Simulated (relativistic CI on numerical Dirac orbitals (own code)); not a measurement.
# Bh5+: sensitivity of the levels to the model

Base calculation: Dirac-Coulomb-Breit CI, orbitals from a KLI potential per configuration, QED by a radiative potential, valence Slater integrals scaled by 0.85, P86 correlation energy added to each configuration.

Configurations in the expansion (outside the closed core [Xe] 4f14 5d10 6s2): 5f¹⁴6p⁶6d², 5f¹⁴6p⁶6d7s, 5f¹⁴6p⁶7s², 5f¹⁴6p⁶6d7p, 5f¹⁴6p⁶6d6f, 5f¹⁴6p⁶7s7p, 5f¹⁴6p⁶6f², 5f¹⁴6p⁶6d6g, 5f¹⁴6p⁶6d8s, 5f¹⁴6p⁶6d7d, 5f¹⁴6p⁵6d³, 5f¹⁴6p⁶6d8p, 5f¹⁴6p⁶6f7s, 5f¹⁴6p⁶7p², 5f¹⁴6p⁶5g², 5f¹³6p⁶6d³, 5f¹⁴6p⁶6d7f, 5f¹⁴6p⁶6d9s, 5f¹⁴6p⁶6d5g, 5f¹⁴6p⁶6d9p, 5f¹³6p⁶6d²7s, 5f¹⁴6p⁶6g², 5f¹⁴6p⁶5g7s, 5f¹⁴6p⁵6d²6f, 5f¹⁴6p⁶6f7p, 5f¹³6p⁶6d²5g, 5f¹⁴6p⁶6g7s, 5f¹³6p⁶6d²7p, 5f¹⁴6p⁵6d²7s, 5f¹⁴6p⁶5g6f, 5f¹⁴6p⁶6f6g. Double excitations out of closed p, d and f shells are left out; levels of such configurations are missing from the list, as are those of other unlisted configurations, and high levels can miss mixing partners. These lack a partner that the ground configuration has and come out too high: 5f¹³6p⁶6d²7s, 5f¹⁴6p⁵6d²6f, 5f¹³6p⁶6d²5g, 5f¹³6p⁶6d²7p, 5f¹⁴6p⁵6d²7s.

The lowest level and the first level of each name with at least 55 % of one term (blank where a level has no safe partner in the second run):

| Level | Base (cm⁻¹) | Shift (cm⁻¹) |
| --- | --- | --- |
| 5f¹⁴6p⁶6d² ³F2 | 0.0 | 0.0 |
| 5f¹⁴6p⁶6d² ³P0 | 14226.7 | +347.6 |
| 5f¹⁴6p⁶6d² ³F3 | 14931.3 | -103.8 |
| 5f¹⁴6p⁶6d² ³F4 | 22985.3 | +157.1 |
| 5f¹⁴6p⁶6d² ³P1 | 24969.9 | -142.4 |
| 5f¹⁴6p⁶6d² ¹G4 | 36841.7 | +157.0 |
| 5f¹⁴6p⁶6d² ³P2 | 38895.6 | -538.4 |
| 5f¹⁴6p⁶6d7s ³D1 | 47092.5 | -1577.5 |
| 5f¹⁴6p⁶6d7s ³D2 | 50657.6 | -1100.7 |
| 5f¹⁴6p⁶6d² ¹S0 | 56916.1 | -628.3 |
| 5f¹⁴6p⁶6d7s ³D3 | 64219.5 | -1482.9 |
| 5f¹⁴6p⁶6d7s ¹D2 | 73768.2 | -54.7 |
| 5f¹⁴6p⁶7s² ¹S0 | 104700.9 | +666.9 |
| 5f¹⁴6p⁶6d7p ³F°2 | 116344.8 |  |
| 5f¹⁴6p⁶6d7p ³D°1 | 121875.0 |  |
| 5f¹⁴6p⁶7s7p ³P°0 | 159777.9 |  |
| 5f¹⁴6p⁶6d7p ³P°0 | 170846.9 |  |
| 5f¹⁴6p⁶6d7p ³F°4 | 182866.1 |  |
| 5f¹⁴6p⁶6d7p ³D°3 | 184267.4 |  |
| 5f¹⁴6p⁶6d7p ¹P°1 | 188999.8 |  |
| 5f¹⁴6p⁶7s7p ³P°2 | 211642.0 |  |
| 5f¹⁴6p⁶7s7p ¹P°1 | 228813.8 |  |

At this charge configurations can still be misplaced by up to about 7 % of their energy. Levels and lines within the n = 5 or 6 shells can be off by up to 10 % or somewhat more, and those that change n by about 2 %, since core polarisation is missing.

(1) One thing was changed in a second run, which moved the levels as shown. Which?
A. non-relativistic limit
B. self-excluded LDA correlation estimate
C. no correlation estimate
D. QED terms removed
E. only the first 3 configurations
F. Breit term removed

## Answers

(1) E. Only the first 3 configurations. With fewer configurations the levels that remain lose their mixing partners.

LS names give the leading component of a level, which can be under half, so a name can repeat, a term be missing and a line seem to break the LS rules.

Cost: of two timed runs behind this, the shorter needed 0.35 s of wall time and the longer 6.1 s, on one thread of Arm Neoverse V2. The hosts were shared with other jobs.
